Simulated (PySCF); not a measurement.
BiBr2, charge +3, singlet, geometry from GFN2-xTB of the parent state (such geometries of metal compounds can be far from the true shape) (a state made from the parent by changing its charge) (core potentials on Bi); DF-CAMB3LYP/def2-TZVP run with PySCF.

The PySCF input:
```python
from pyscf import gto, scf, dft

mol = gto.Mole()
mol.atom = '''
    Bi    0.671282    0.356821    0.221934
    Br   -1.134302    0.941785   -1.434148
    Br   -0.457595   -1.787960    0.907847
'''
mol.basis = 'def2-tzvp'
mol.ecp = {'Bi': 'def2-tzvp'}
mol.charge = 3
mol.spin = 0
mol.verbose = 4
mol.build()

mf = dft.RKS(mol)
mf.xc = 'camb3lyp'
mf = mf.density_fit(auxbasis='def2-universal-jkfit')
mf.kernel()
mf.analyze()
```

What the program printed (banner, timings and long lists left out):

```
PySCF version 2.14.0

[INPUT] verbose = 4
[INPUT] num. atoms = 3
[INPUT] num. electrons = 90
[INPUT] charge = 3
[INPUT] spin (= nelec alpha-beta = 2S) = 0
[INPUT] symmetry False subgroup None
[INPUT] Mole.unit = angstrom
[INPUT] Symbol           X                Y                Z      unit          X                Y                Z       unit  Magmom
[INPUT]  1 Bi     0.671282000000   0.356821000000   0.221934000000 AA    1.268539132350   0.674293965493   0.419394477729 Bohr   0.0
[INPUT]  2 Br    -1.134302000000   0.941785000000  -1.434148000000 AA   -2.143520122546   1.779715718224  -2.710146942093 Bohr   0.0
[INPUT]  3 Br    -0.457595000000  -1.787960000000   0.907847000000 AA   -0.864729225970  -3.378754721677   1.715582193008 Bohr   0.0

nuclear repulsion = 515.354665872126
number of shells = 48
number of NR pGTOs = 297
number of NR cGTOs = 146
basis = def2-tzvp
ecp = {'Bi': 'def2-tzvp'}

******** <class 'pyscf.df.df_jk.DFRKS'> ********
method = DFRKS
initial guess = minao
damping factor = 0
level_shift factor = 0
DIIS = <class 'pyscf.scf.diis.CDIIS'>
diis_start_cycle = 1
diis_space = 8
diis_damp = 0
SCF conv_tol = 1e-09
SCF conv_tol_grad = None
SCF max_cycles = 50
direct_scf = False
XC library pyscf.dft.libxc version 7.1.2
    S. Lehtola, C. Steigemann, M. J. T. Oliveira, and M. A. L. Marques,  SoftwareX 7, 1–5 (2018)
XC functionals = camb3lyp
    T. Yanai, D. P. Tew, and N. C. Handy,  Chem. Phys. Lett. 393, 51 (2004)
radial grids:
    Treutler-Ahlrichs [JCP 102, 346 (1995); DOI:10.1063/1.469408] (M4) radial grids

becke partition: Becke, JCP 88, 2547 (1988); DOI:10.1063/1.454033
pruning grids: <function nwchem_prune>
grids dens level: 3
symmetrized grids: False
atomic radii adjust function: <function treutler_atomic_radii_adjust>
small_rho_cutoff = 0
Set gradient conv threshold to 3.16228e-05
Initial guess from minao.
tot grids = 64296
******** <class 'pyscf.df.df.DF'> ********
auxbasis = def2-universal-jkfit
Create RSH-DF object <pyscf.df.df.DF object> for omega=0.33
******** <class 'pyscf.df.df.DF'> ********
auxbasis = auxmol.basis = def2-universal-jkfit
init E= -5326.66239866058
  HOMO = -0.644175230831269  LUMO = -0.625623752212403  gap/eV = 0.50481
cycle= 1 E= -5359.54435312337  delta_E= -32.9  |g|= 2.83  |ddm|= 11.6
  HOMO = -0.916717684116443  LUMO = -0.7485770478322  gap/eV = 4.57534
cycle= 2 E= -5357.64177031007  delta_E=  1.9  |g|= 3.99  |ddm|= 7.76
  HOMO = -0.977783354414234  LUMO = -0.936512572557969  gap/eV = 1.12304
cycle= 3 E= -5361.53245883939  delta_E= -3.89  |g|= 0.247  |ddm|= 5.14
  HOMO = -1.01017965137805  LUMO = -0.894174075561508  gap/eV = 3.15667
cycle= 4 E= -5361.53989418824  delta_E= -0.00744  |g|= 0.18  |ddm|= 0.45
  HOMO = -1.00327377402601  LUMO = -0.880201251234467  gap/eV = 3.34897
cycle= 5 E= -5361.54401159216  delta_E= -0.00412  |g|= 0.0266  |ddm|= 0.149
  HOMO = -1.00317104350129  LUMO = -0.879435626398731  gap/eV = 3.36701
cycle= 6 E= -5361.5442316142  delta_E= -0.00022  |g|= 0.00988  |ddm|= 0.0411
  HOMO = -1.00260200298666  LUMO = -0.878913631339088  gap/eV = 3.36573
cycle= 7 E= -5361.54426792395  delta_E= -3.63e-05  |g|= 0.00236  |ddm|= 0.0175
  HOMO = -1.00244251582671  LUMO = -0.878847260024003  gap/eV = 3.36320
cycle= 8 E= -5361.54427070226  delta_E= -2.78e-06  |g|= 0.00229  |ddm|= 0.00585
  HOMO = -1.00241473045165  LUMO = -0.878835267096093  gap/eV = 3.36277
cycle= 9 E= -5361.54427196432  delta_E= -1.26e-06  |g|= 0.00173  |ddm|= 0.00402
  HOMO = -1.00239068827768  LUMO = -0.878833600756167  gap/eV = 3.36216
cycle= 10 E= -5361.54427333489  delta_E= -1.37e-06  |g|= 0.000302  |ddm|= 0.00246
  HOMO = -1.0023512045761  LUMO = -0.878821407176332  gap/eV = 3.36142
cycle= 11 E= -5361.54427358379  delta_E= -2.49e-07  |g|= 0.000114  |ddm|= 0.00168
  HOMO = -1.00232254045674  LUMO = -0.878812970452998  gap/eV = 3.36087
cycle= 12 E= -5361.54427363506  delta_E= -5.13e-08  |g|= 4.19e-05  |ddm|= 0.000925
  HOMO = -1.00232364747345  LUMO = -0.878820520871869  gap/eV = 3.36069
cycle= 13 E= -5361.54427363853  delta_E= -3.46e-09  |g|= 1.26e-05  |ddm|= 0.000256
  HOMO = -1.00232196338424  LUMO = -0.878818704024766  gap/eV = 3.36069
cycle= 14 E= -5361.54427363863  delta_E= -9.91e-11  |g|= 2.68e-06  |ddm|= 4.12e-05
  HOMO = -1.00232178750647  LUMO = -0.878818504347009  gap/eV = 3.36070
Extra cycle  E= -5361.54427363862  delta_E= 3.64e-12  |g|= 1.42e-06  |ddm|= 5.05e-06
converged SCF energy = -5361.54427363862
**** SCF Summaries ****
Total Energy =                       -5361.544273638622144
Nuclear Repulsion Energy =             515.354665872126247
One-electron Energy =                -8501.392828890304372
Two-electron Energy =                 2624.493889379556094
Two-electron Coulomb Energy =         2823.576699756541984
DFT Exchange-Correlation Energy =     -199.082810376985748
HOMO-LUMO gap [eV] =                     3.360695512789577
**** MO energy ****
MO #1   energy= -483.651459041715  occ= 2
MO #2   energy= -483.651458211773  occ= 2
MO #3   energy= -63.2895069347564  occ= 2
MO #4   energy= -63.2895059020066  occ= 2
MO #5   energy= -57.109430439048   occ= 2
MO #6   energy= -57.1094273852297  occ= 2
MO #7   energy= -57.1044348620418  occ= 2
MO #8   energy= -57.1044324089669  occ= 2
MO #9   energy= -57.1028318973238  occ= 2
MO #10  energy= -57.1028315041833  occ= 2
MO #11  energy= -9.48830721876116  occ= 2
MO #12  energy= -9.48830049843378  occ= 2
MO #13  energy= -7.32344907137906  occ= 2
MO #14  energy= -7.32343805318518  occ= 2
MO #15  energy= -7.30837465814351  occ= 2
MO #16  energy= -7.30836577630873  occ= 2
MO #17  energy= -7.30313977719362  occ= 2
MO #18  energy= -7.30313716202962  occ= 2
MO #19  energy= -6.79284964299318  occ= 2
MO #20  energy= -4.52885494068769  occ= 2
MO #21  energy= -4.5229526635178   occ= 2
MO #22  energy= -4.52146845181042  occ= 2
MO #23  energy= -3.43848669657646  occ= 2
MO #24  energy= -3.43842897402223  occ= 2
MO #25  energy= -3.43580433329983  occ= 2
MO #26  energy= -3.4357687842622   occ= 2
MO #27  energy= -3.43147104469913  occ= 2
MO #28  energy= -3.43143942895165  occ= 2
MO #29  energy= -3.41975582043155  occ= 2
MO #30  energy= -3.419745772457    occ= 2
MO #31  energy= -3.41953371040237  occ= 2
MO #32  energy= -3.41952646026706  occ= 2
MO #33  energy= -1.87393073306727  occ= 2
MO #34  energy= -1.87120145227492  occ= 2
MO #35  energy= -1.87057771347314  occ= 2
MO #36  energy= -1.86929081488541  occ= 2
MO #37  energy= -1.86519765423705  occ= 2
MO #38  energy= -1.55507785508884  occ= 2
MO #39  energy= -1.51837059748765  occ= 2
MO #40  energy= -1.33045944422395  occ= 2
MO #41  energy= -1.08138837762182  occ= 2
MO #42  energy= -1.04476152698064  occ= 2
MO #43  energy= -1.03754612765438  occ= 2
MO #44  energy= -1.01430606985588  occ= 2
MO #45  energy= -1.00232178750647  occ= 2
MO #46  energy= -0.878818504347009 occ= 0
MO #47  energy= -0.733158366278538 occ= 0
MO #48  energy= -0.648515989188477 occ= 0
MO #49  energy= -0.645883620001001 occ= 0
MO #50  energy= -0.397538112687948 occ= 0
MO #51  energy= -0.391159560220703 occ= 0
MO #52  energy= -0.383080160067944 occ= 0
MO #53  energy= -0.377181809487708 occ= 0

WARN: System has nonzero charge 3; the dipole moment is origin-dependent.
Location of origin: [0. 0. 0.]

Dipole moment(X, Y, Z, Debye): -0.68780, -0.36560, -0.22742
```
